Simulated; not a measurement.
Consider the substitution at a C–O bond: `[NH2][Zn][O]CF` + `[CH3][GaH][NH2]` → `[CH3][GaH][NH]CF` + `[NH2][Zn][OH]`.

Program: an electronic-structure code. Geometries: PBE0-D4/def2-TZVP. ΔE: electronic, gas phase. CCSD(T)/CBS adds triple-zeta CCSD(T) − MP2 to the extrapolated MP2 energy (def2 sets, frozen cores). Functionals use def2-TZVPP. B3LYP here is the variant with VWN-RPA as its local correlation; programs differ in this. For Ga outer-core shells are correlated without core-valence functions, which leaves a few kJ/mol of doubt a bond. Scalar relativity is left out up to krypton. Each species was taken in one conformer, which may not be the lowest.

(1) Is it downhill or uphill in electronic energy at CCSD(T)/CBS, and by how much? (Estimate.)

(2) What do these levels give: ωB97X-V, ωB97M-V, B2PLYP, r2SCAN, PBE0, B3LYP, HF/def2-TZVPP, CCSD/def2-TZVPP, HF/def2-QZVPP, SCS-MP2/def2-QZVPP, HF/CBS(def2), CCSD/CBS(def2)? (Best estimate.)

Largest T1 diagnostic among the species: 0.017.

Results:

(1) The program gave: Nearly level: ΔE = -0.01 eV.

(2) The program gave: ωB97X-V 0.02, ωB97M-V 0.02, B2PLYP -0.01, r2SCAN 0.03, PBE0 0.00, B3LYP 0.01, HF/def2-TZVPP 0.18, CCSD/def2-TZVPP 0.02, HF/def2-QZVPP 0.18, SCS-MP2/def2-QZVPP -0.03, HF/CBS(def2) 0.18, CCSD/CBS(def2) 0.00 eV.

From PBE to PBE0 (25 % exact exchange), in def2-TZVPP and without D4, ΔE moves by +0.05 eV. In def2-TZVPP, CCSD(T) changes the Hartree–Fock value by −0.17 eV (the triples alone add −0.01 eV) and MP2 by −0.24 eV.

Wall times of runs on species here (6 to 12 atoms): PBE0-D4/def2-TZVPP single point (4 runs), 2.3 to 4.4 s each; CCSD(T)/def2-TZVPP single point (2 runs), 85 s to 6.5 min each. They ran on 2 to 4 threads of AMD EPYC 7R13 or Arm Neoverse V1 (where recorded). Some hosts were shared, and the program was a development build.
